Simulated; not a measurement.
Fm4+, configuration [Xe] 4f14 5d10 5f10.25 6s1.75 6p6 (fractional occupations, a model configuration). Method: scalar-relativistic Kohn-Sham, PW91, spin-polarised, spherical densities, point nucleus; open shells are filled with parallel spins first (spin-orbit coupling, left out, can overturn this in heavy ions); computed with a radial shooting solver on a logarithmic mesh with Libxc functionals.

Local quantities along the radius. ELF = 1/(1 + alpha^2) is the electron localisation function; alpha = (tau - tau_W)/tau_unif compares the Pauli kinetic energy density with that of the uniform gas (summed over spins). tau is taken from the large components.

| r (bohr) | ELF | alpha |
|---|---|---|
| 0.0007893 | 1.000 | 0.01682 |
| 0.00107 | 1.000 | 0.02008 |
| 0.001438 | 0.999 | 0.02474 |
| 0.001949 | 0.999 | 0.03217 |
| 0.002642 | 0.998 | 0.04459 |
| 0.00358 | 0.996 | 0.06711 |
| 0.004852 | 0.988 | 0.1120 |
| 0.006524 | 0.959 | 0.2074 |
| 0.008841 | 0.840 | 0.4368 |
| 0.01198 | 0.540 | 0.9234 |
| 0.01624 | 0.337 | 1.402 |
| 0.02201 | 0.451 | 1.104 |
| 0.02959 | 0.693 | 0.6660 |
| 0.0401 | 0.730 | 0.6088 |
| 0.05435 | 0.470 | 1.063 |
| 0.07366 | 0.381 | 1.273 |
| 0.09983 | 0.664 | 0.7107 |
| 0.1342 | 0.602 | 0.8133 |
| 0.1819 | 0.322 | 1.451 |
| 0.2465 | 0.654 | 0.7277 |
| 0.3341 | 0.624 | 0.7756 |
| 0.4528 | 0.295 | 1.547 |
| 0.6137 | 0.618 | 0.7856 |
| 0.825 | 0.538 | 0.9263 |
| 1.118 | 0.449 | 1.109 |
| 1.515 | 0.544 | 0.9148 |
| 2.054 | 0.376 | 1.288 |
| 2.783 | 0.059 | 3.984 |
| 3.742 | 0.001 | 27.71 |
| 5.072 | 0.000 | 647.8 |

On this mesh the ELF has minima near r = 0.016, 0.063, 0.18, 0.45, 1.1 bohr, which separate the shells, and maxima near 0.034 (0.75), 0.12 (0.70), 0.29 (0.71), 0.71 (0.63), 1.5 (0.54).

The run behind this took 0.52 s of wall time on one thread of Arm Neoverse N1. The host was shared with other jobs.
